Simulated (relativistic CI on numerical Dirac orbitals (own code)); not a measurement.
# Electric-dipole transitions in Lv III

Computed by Dirac-Coulomb-Breit CI, separate exchange-only KLI orbitals for each configuration, model QED (radiative potential, 1s self-energy scaled to tabulated hydrogen-like ionisation energies up to Z = 110 and extrapolated), valence Slater integrals scaled by 0.85, P86 correlation energy added to each configuration (own radial code, finite nucleus).

Configurations in the expansion (outside the closed core [Rn] 5f14 6d10): 7s2.7p2, 7s2.7p.7d, 7s2.7p.8s, 7s.7p3, 7s2.7p.7f, 7s2.7d2, 7s2.7p.8p, 7s2.6f2, 7s2.7p.9s, 7s2.7p.6f, 7p4, 7s2.7p.8d, 7s2.7p.9p, 7s.7p2.7d, 7s2.7f2, 7s2.7p.9d. Levels of other configurations are missing.

| λ vac (Å) | Lower | Upper | A (s⁻¹) | log gf | S velocity/length |
| --- | --- | --- | --- | --- | --- |
| 532.17 | 7s2.7p2 3P_0 [1] | 7s2.7p.8d 3D°_1 [27] | 7.76e+09 | -0.01 | 0.76 |
| 582.66 | 7s2.7p2 3P_0 [1] | 7s.7p3 3D°_1 [19] | 1.37e+10 | 0.32 | 0.91 |
| 691.70 | 7s2.7p2 3P_0 [1] | 7s2.7p.7d 3D°_1 [10] | 5.19e+09 | 0.05 | 0.83 |
| 794.65 | 7s2.7p2 3P_1 [2] | 7s2.7p.8d 3P°_2 [28] | 1.21e+09 | -0.24 | 0.57 |
| 800.86 | 7s2.7p2 3P_0 [1] | 7s2.7p.8s 3P°_1 [5] | 1.08e+09 | -0.51 | 0.75 |
| 821.85 | 7s2.7p2 1D_2 [3] | 7s2.7p.8d 3F°_3 [25] | 6.29e+08 | -0.35 | 0.57 |
| 886.86 | 7s2.7p2 1D_2 [3] | 7s2.7p.9s 3P°_1 [23] | 6.14e+08 | -0.66 | 0.51 |
| 947.70 | 7s2.7p2 1D_2 [3] | 7s.7p3 3D°_1 [19] | 1.15e+09 | -0.33 | 0.74 |
| 1017.3 | 7s2.7p2 3P_1 [2] | 7s.7p3 5S°_2 [14] | 2.62e+09 | 0.31 | 0.75 |
| 1058.7 | 7s2.7p2 1D_2 [3] | 7s.7p3 5S°_2 [14] | 9.45e+08 | -0.10 | 0.67 |
| 1215.0 | 7s2.7p2 3P_1 [2] | 7s2.7p.7d 3D°_1 [10] | 3.54e+08 | -0.63 | 0.85 |
| 1237.7 | 7s2.7p2 3P_1 [2] | 7s2.7p.7d 3D°_2 [8] | 1.35e+09 | 0.19 | 0.89 |
| 1242.6 | 7s2.7p2 1D_2 [3] | 7s2.7p.7d 3F°_3 [12] | 2.56e+09 | 0.62 | 0.90 |
| 1337.7 | 7s2.7p2 1D_2 [3] | 7s2.7p.7d 3F°_2 [7] | 3.35e+08 | -0.35 | 0.74 |
| 1597.4 | 7s2.7p2 3P_1 [2] | 7s2.7p.8s 3P°_1 [5] | 3.16e+08 | -0.44 | 0.64 |
| 1609.0 | 7s2.7p2 3P_1 [2] | 7s2.7p.8s 3P°_0 [4] | 1.65e+09 | -0.19 | 0.61 |
| 1701.9 | 7s2.7p2 1D_2 [3] | 7s2.7p.8s 3P°_1 [5] | 1.13e+09 | 0.17 | 0.55 |
| 2502.7 | 7s2.7p.8p 3D_1 [11] | 7s2.7p.8d 3F°_2 [24] | 3.69e+08 | 0.24 | 0.90 |
| 2620.8 | 7s2.7p.8p 3P_0 [13] | 7s2.7p.8d 3D°_1 [27] | 2.33e+08 | -0.14 | 0.85 |
| 2758.7 | 7s2.7p.8s 3P°_0 [4] | 7s2.7p.8p 3P_1 [15] | 3.49e+08 | 0.08 | 0.83 |
| 2765.0 | 7s2.7p.8s 3P°_1 [5] | 7s2.7p.8p 3D_2 [16] | 4.99e+08 | 0.46 | 0.85 |
| 2793.3 | 7s2.7p.8s 3P°_1 [5] | 7s2.7p.8p 3P_1 [15] | 1.79e+08 | -0.20 | 0.82 |
| 3028.8 | 7s2.7p.8p 3D_1 [11] | 7s2.7p.9s 3P°_1 [23] | 9.34e+07 | -0.41 | 1.06 |
| 3058.1 | 7s2.7p.7d 3F°_2 [7] | 7s2.7p.6f 3F_2 [21] | 6.59e+07 | -0.34 | 0.60 |
| 3369.2 | 7s2.7p.7d 3F°_2 [7] | 7s2.7p.6f 3G_3 [17] | 3.18e+08 | 0.58 | 0.64 |
| 3449.1 | 7s2.7p.7d 3D°_1 [10] | 7s2.7p.6f 3F_2 [21] | 2.77e+08 | 0.39 | 0.53 |
| 3546.0 | 7s2.7p.7d 3D°_2 [8] | 7s2.7p.6f 3D_3 [18] | 2.62e+08 | 0.54 | 0.59 |
| 3644.3 | 7s2.7p.8p 3P_1 [15] | 7s2.7p.8d 3P°_2 [28] | 3.08e+08 | 0.49 | 0.94 |
| 3737.8 | 7s2.7p.8p 3D_2 [16] | 7s2.7p.8d 3F°_3 [25] | 3.42e+08 | 0.70 | 0.95 |
| 3888.7 | 7s2.7p.7d 3F°_3 [12] | 7s2.7p.6f 3G_4 [20] | 2.68e+08 | 0.74 | 0.59 |
| 4017.9 | 7s2.7p.8s 3P°_1 [5] | 7s2.7p.8p 3P_0 [13] | 1.81e+08 | -0.36 | 0.82 |
| 4036.6 | 7s2.7p.8p 3D_2 [16] | 7s2.7p.8d 3F°_2 [24] | 4.69e+07 | -0.24 | 0.85 |
| 4665.9 | 7s2.7p.8s 3P°_0 [4] | 7s2.7p.8p 3D_1 [11] | 4.70e+07 | -0.34 | 0.90 |
| 4765.7 | 7s2.7p.8s 3P°_1 [5] | 7s2.7p.8p 3D_1 [11] | 9.43e+07 | -0.02 | 0.87 |
| 5607.3 | 7s2.7p.8p 3D_2 [16] | 7s2.7p.9s 3P°_1 [23] | 1.50e+08 | 0.33 | 0.93 |
| 5608.3 | 7s2.7p.8p 3P_1 [15] | 7s2.7p.9s 3P°_0 [22] | 1.83e+08 | -0.06 | 0.90 |
| 5937.0 | 7s2.7p.6f 3D_3 [18] | 7s2.7p.8d 3P°_2 [28] | 1.91e+07 | -0.30 | 1.42 |
| 6433.3 | 7s2.7p.9s 3P°_0 [22] | 7s2.7p.9p 3P_1 [30] | 7.12e+07 | 0.12 | 1.03 |
| 6458.4 | 7s2.7p.6f 3G_4 [20] | 7s2.7p.8d 3F°_3 [25] | 1.95e+07 | -0.07 | 1.23 |
| 6541.4 | 7s2.7p.9s 3P°_1 [23] | 7s2.7p.9p 3D_2 [31] | 9.73e+07 | 0.49 | 1.10 |
| 6552.9 | 7s2.7p.6f 3G_3 [17] | 7s2.7p.8d 3F°_2 [24] | 2.01e+07 | -0.19 | 1.02 |
| 6589.7 | 7s2.7p.9s 3P°_1 [23] | 7s2.7p.9p 3P_1 [30] | 3.14e+07 | -0.21 | 1.11 |
| 6922.4 | 7s2.7p.7d 3F°_3 [12] | 7s2.7p.8p 3D_2 [16] | 5.31e+07 | 0.28 | 0.51 |
| 6970.5 | 7s2.7p.6f 3F_2 [21] | 7s2.7p.8d 3D°_1 [27] | 2.62e+07 | -0.24 | 0.51 |
| 9459.3 | 7s2.7p.9s 3P°_1 [23] | 7s2.7p.9p 3P_0 [29] | 5.03e+07 | -0.17 | 0.86 |

Terms are leading LS components. Brackets give the number of a level in order of energy, since labels repeat. The list gives strong lines, with weight on those to low levels, among the lowest 31 of 199 levels, so that lines to higher ones, which can be the strongest, are missing, and without lines across small gaps between configurations, and without 25 lines that miss the measured interval by over 3.5 %, start from a term whose rates miss tabulated ones by over 60 %, have gauges far apart or, lacking measured levels, span too small a gap for the errors found; lines with a level outside our table were not tested and can miss by more. Levels whose partners in the same complex of configurations lie outside the list can be far off, and so can their lines. Rates are taken at the computed energies, electric ones in the length gauge. A velocity-to-length ratio far from 1 marks an uncertain rate.

Correlation outside the listed configurations is missing or only estimated: errors of thousands of cm⁻¹ between configurations and terms are usual at this charge. Rates and lifetimes follow the computed energies and can be off by large factors. The fine structure of a lone outer electron comes out too small, for d and f at times inverted, and misplaced configurations move strength between like terms.

LS names give the leading component of a level, which can be under half, so a name can repeat, a term be missing and a line seem to break the LS rules.

Run time: the run behind this took 3 s of wall time on one thread (processor not recorded).
